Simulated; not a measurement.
Consider the formal exchange of groups at a C–Sb bond: `C[CH2][SbH][SH]` + `CBr` → `CCCBr` + `[SH][SbH2]`.

Gas-phase electronic energies from the program, PBE0-D4/def2-TZVP geometries. CCSD(T)/CBS adds triple-zeta CCSD(T) − MP2 to the extrapolated MP2 energy (def2 sets, frozen cores). Functionals use def2-TZVPP. B3LYP here is the variant with VWN-RPA as its local correlation; programs differ in this. Elements past krypton have def2 core potentials. For Br, Sb outer-core shells are correlated without core-valence functions, which leaves a few kJ/mol of doubt a bond. Scalar relativity is left out up to krypton. Each species was taken in one conformer, which may not be the lowest.

`C[CH2][SbH][SH]`:

```xyz
11

C     1.737   -0.159    0.153
C     0.264   -0.464    0.366
Sb   -0.981    0.466   -1.145
S    -3.060    0.351    0.105
H     2.087   -0.499   -0.826
H     2.355   -0.655    0.906
H     1.939    0.913    0.220
H    -0.089   -0.112    1.336
H     0.062   -1.536    0.311
H    -0.617    2.041   -0.576
H    -3.697   -0.346   -0.849
```

`CBr`:

Cartesian coordinates in Å:
```
C 0.030 0.178 -0.042
Br -0.285 -1.678 0.392
H 0.695 0.590 0.712
H -0.927 0.691 -0.036
H 0.487 0.219 -1.026
```

`CCCBr`:

```xyz
11

C    -0.892   -0.922    0.228
C     0.391   -0.365   -0.358
C     0.730    1.031    0.107
Br   -0.568    2.357   -0.502
H    -1.752   -0.316   -0.065
H    -1.066   -1.944   -0.117
H    -0.851   -0.940    1.320
H     0.351   -0.382   -1.451
H     1.237   -1.003   -0.070
H     0.735    1.112    1.193
H     1.686    1.372   -0.285
```

`[SH][SbH2]`:

Cartesian coordinates in Å:
```
S -0.932 -1.183 -0.079
Sb 0.561 0.718 -0.292
H -1.098 -1.294 -1.406
H -0.217 1.634 0.925
H 1.685 0.125 0.853
```

```tsv
level	ΔE (kJ/mol)
r2SCAN-D4	9.8
B3LYP-D4	11.9
ωB97M-V	8.5
B3LYP	10.0
HF/def2-TZVPP	4.1
SCS-MP2/def2-QZVPP	16.8
HF/CBS(def2)	4.9
CCSD/CBS(def2)	13.2
```

What does CCSD(T)/CBS give? (Estimate.)

The calculation gave: +14.8 kJ/mol. The listed levels differ from it by -5.0, -2.9, -6.3, -4.8, -10.7, 2.0, -9.9, -1.6 kJ/mol.

Largest T1 diagnostic among the species: 0.013.

In def2-TZVPP, CCSD(T) changes the Hartree–Fock value by +7.3 kJ/mol (the triples alone add +1.7 kJ/mol) and MP2 changes it by +12.7 kJ/mol.

CCSD(T)/CBS has its own doubt, a few kJ/mol and more with outer-core shells, so smaller differences from it don't rank the levels.

Wall-clock times of runs on species here (5 to 11 atoms): PBE0-D4/def2-TZVPP single point (4 runs), 1.4 to 3.4 s each on 2 to 4 threads; r2SCAN-D4/def2-TZVPP single point (4 runs), 2.8 to 5.5 s each on 2 to 4 threads; B97M-V/def2-TZVPP single point (2 runs), 4.9 to 5.5 s each on 2 threads; PBE0-D4/def2-TZVP relaxation (4 runs), 9 to 30 s each on 2 to 4 threads; MP2/def2-QZVPP single point (4 runs), 5.5 to 28 s each on 2 to 4 threads; CCSD(T)/def2-TZVPP single point (4 runs), 6 s to 3.8 min each on 2 to 4 threads. They ran on Arm Neoverse V1 or Arm Neoverse V2 (where recorded). Some hosts were shared, and the program was a development build.
